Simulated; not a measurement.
Reactions of B$_{2}$FH$_{3}$O$_{2}$ (`OBOBF`).

Computed with an electronic-structure code on PBE0-D4/def2-TZVP structures; ΔE is electronic, products minus reactants. CBS: MP2 limit from def2 TZ/QZ plus the TZ coupled-cluster correction, frozen cores. This one scheme is used for every species, atoms too. Functionals use def2-TZVPP. No spin–orbit coupling; open shells (•) take unrestricted orbitals. Spin–orbit coupling would lower the free atoms: a little for B, F, O. For Se outer-core shells are correlated without core-valence functions, so the limit isn't a true one: a few kJ/mol of doubt a bond, and 10 to 20 or more in all where bonds break to atoms. Scalar relativity is left out up to krypton. Each species was taken in one conformer, which may not be the lowest.

| reaction | CCSD(T)/CBS(def2) (kcal/mol) |
| --- | --- |
| `OBOBF` + `C#C[SeH]` → `C#C[Se]BF` + `OBO` | 12.4 |
| `OBOBF` + HCl → `OBCl` + `OBF` | ? |
| `OBOBF` + `[NH2][AlH2]` → `OB[NH][AlH2]` + `OBF` | 1.8 |
| `OBOBF` + CH₃NH₂ → `CNBF` + `OBO` | -4.4 |
| `OBOBF` → 2 B• + F• + 3 H• + 2 O• | 846.0 |

Q: Fill in the missing values. (Best estimate.)

A: Computed: `OBOBF` + HCl → `OBCl` + `OBF`: +3.2 kcal/mol.

Largest T1 diagnostic: 0.014, for `OBOBF`.

Wall-clock times of runs on species here (2 to 9 atoms): PBE0-D4/def2-TZVPP single point (11 runs), 0.2 to 4.9 s each; PBE0-D4/def2-TZVP vibrational analysis (10 runs), 1.5 s to 2.8 min each. They ran on 2 threads of various AMD EPYC, Arm Neoverse and Intel Xeon processors (where recorded). Some hosts were shared, so the times are rough. The program was a development build.
